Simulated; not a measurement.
Saddle point of CH8MgOSi, closed shell (CH₄Mg ([CH3][MgH]) + SiH₄O ([OH][SiH3]) → CH₆MgOSi ([CH3][Mg][O][SiH3]) + H₂; bonds formed: H2–H4; dative contacts that become bonds: Mg1–O5; bonds broken: Mg1–H2, H4–O5), PBE0-D4/def2-TZVP structure:

| atom | x (Å) | y (Å) | z (Å) |
| --- | --- | --- | --- |
| Mg1 | 0.5993 | -0.9828 | 0.0119 |
| H2 | 0.7397 | -1.0287 | -1.8457 |
| C3 | 1.0105 | -1.8247 | 1.8636 |
| H4 | 0.1322 | -0.0515 | -1.5872 |
| O5 | -0.3190 | 0.6030 | -0.7898 |
| Si6 | -1.1671 | 1.9987 | -1.0360 |
| H7 | 2.0073 | -1.5483 | 2.2232 |
| H8 | 0.2942 | -1.4969 | 2.6245 |
| H9 | 0.9741 | -2.9188 | 1.8356 |
| H10 | -1.7324 | 2.4234 | 0.2692 |
| H11 | -2.2655 | 1.7633 | -2.0081 |
| H12 | -0.2735 | 3.0631 | -1.5611 |

Energies are electronic, without zero-point energy. Barriers and step energies count from the start structure reached by relaxing down the imaginary mode; all methods use the PBE0-D4 structures, on which another method's saddle can fall below an end. Basis: def2-TZVPP, with def2-QZVPP for the basis limit; cores frozen in the correlated methods. The outer core shell of Li, Na, Mg and K is correlated. The def2 sets are not built for correlating such inner shells, so the correlated values are less sure here. B3LYP uses VWN-RPA correlation. Extrapolation: Hartree–Fock as exp(−7.88 √X), correlation as X^−2.97.

```json
{"method": "SPW92", "barrier (eV)": "-0.144", "step energy (eV)": "-0.706"}
{"method": "PBE-D4", "barrier (eV)": "-0.008", "step energy (eV)": "-0.835"}
{"method": "BLYP-D4", "barrier (eV)": "?", "step energy (eV)": "-0.905"}
{"method": "r2SCAN-D4", "barrier (eV)": "0.017", "step energy (eV)": "-0.900"}
{"method": "B97M-V", "barrier (eV)": "0.209", "step energy (eV)": "-0.677"}
{"method": "PBE0-D4", "barrier (eV)": "0.094", "step energy (eV)": "-0.799"}
{"method": "B3LYP-D4", "barrier (eV)": "?", "step energy (eV)": "-0.866"}
{"method": "r2SCAN0-D4", "barrier (eV)": "0.103", "step energy (eV)": "-0.856"}
{"method": "BHLYP-D4", "barrier (eV)": "0.251", "step energy (eV)": "-0.817"}
{"method": "CAM-B3LYP-D4", "barrier (eV)": "0.151", "step energy (eV)": "-0.829"}
{"method": "wB97X-V", "barrier (eV)": "0.189", "step energy (eV)": "-0.822"}
{"method": "wB97M-V", "barrier (eV)": "0.193", "step energy (eV)": "-0.823"}
{"method": "B2PLYP", "barrier (eV)": "0.118", "step energy (eV)": "-0.928"}
{"method": "PBE-QIDH", "barrier (eV)": "0.131", "step energy (eV)": "-0.864"}
{"method": "RPA on PBE", "barrier (eV)": "0.184", "step energy (eV)": "-0.850"}
{"method": "HF", "barrier (eV)": "?", "step energy (eV)": "-0.774"}
{"method": "MP2", "barrier (eV)": "0.108", "step energy (eV)": "-0.978"}
{"method": "CCSD", "barrier (eV)": "0.237", "step energy (eV)": "-0.852"}
{"method": "CCSD(T)", "barrier (eV)": "0.182", "step energy (eV)": "-0.870"}
```

Task: Fill in the withheld barriers. (An estimate is asked for; the value comes from the calculation.)

Result: Computed: B3LYP-D4 0.125; BLYP-D4 0.053; HF 0.516 eV. Each is the energy of the saddle less that of the start structure, by the same method.

For comparison, the barrier by CCSD(T) at an estimated basis limit (MP2 extrapolated from triple and quadruple zeta, plus CCSD(T) − MP2 in triple zeta) is 0.136 eV.

T1 diagnostic: at most 0.011.

Labels in which every atom is bracketed show which atoms are joined, not bond orders.

For scale, one of the runs: CCSD(T)/def2-TZVPP, 248 basis functions, launched by `dft run in.yaml --threads 4 --pin off --events-out ev --progress --plain --max-ram 9574MiB`. Hardware: 4 CPU threads of an Arm Neoverse V1, shared host. Wall time 2.7 min; peak host memory 5.4 GiB.
